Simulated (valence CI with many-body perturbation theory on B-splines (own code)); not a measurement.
**At²⁰⁺: calculated level list**

Calculated by configuration interaction combined with many-body perturbation theory (CI+MBPT): five valence electrons over a frozen Dirac-Fock core [Kr] 4d10 4f14, radial functions for each j: 9 s, 9 p, 8 d, 6 f, 3 g, 1 h, with the one-electron correlation potential Σ1 (screened to all orders), the two-electron term Σ2, the three-electron term Σ3, Breit, model QED; selected single and double excitations, second order for the rest (own B-spline code, finite nucleus).

No measured levels were compared; by estimate levels hold to about 250 cm⁻¹ or 0.2 % of their energy and the worst to 1 %, as in measured heavy ions of charge 2 to 7. The list stops below the first excitations out of the core.

Levels 1 to 5 of 5, with energies above the lowest level, (5s^2 5p1/2^2 5p3/2) J=3/2. "Leading %" is the weight of the configuration and term that name the level; weights of strongly mixed levels are sums over their largest components and can fall short. In the jj column 3d3/2^4 stands for four electrons in 3d with j = 3/2. Lifetimes count E1, E2, E3, M1 and M2 decay at the calculated energies, and are blank where another channel may lead or the interval is too uncertain; long ones can be off by a factor of two.

```
No.  Configuration  Term    J  E (eV)  Leading %      g  Lifetime                 Leading jj
  1         5s²5p³   ²P°  3/2   0.000         46  1.378            5s^2 5p1/2^2 5p3/2 (99 %)
  2         5s²5p³   ⁴S°  3/2  34.994         54  1.453   2.28 μs  5s^2 5p1/2 5p3/2^2 (99 %)
  3         5s²5p³   ²D°  5/2  37.780         99  1.199   9.14 μs  5s^2 5p1/2 5p3/2^2 (99 %)
  4         5s²5p³   ²P°  1/2  41.307         99  0.663   3.02 μs  5s^2 5p1/2 5p3/2^2 (99 %)
  5         5s²5p³   ²P°  3/2  76.847         53  1.300   1.06 μs        5s^2 5p3/2^3 (98 %)
```

The ionisation energy to 5s²5p² ³P0 of the next ion comes out as 521.44 eV (NIST: 540 ± 30 eV (theoretical)). All 5 levels together are meant to be complete up to 80.036 eV.

The calculation behind this took 3.2 min of wall time on one thread of Arm Neoverse N1. The host was shared with other jobs, which can slow a run.
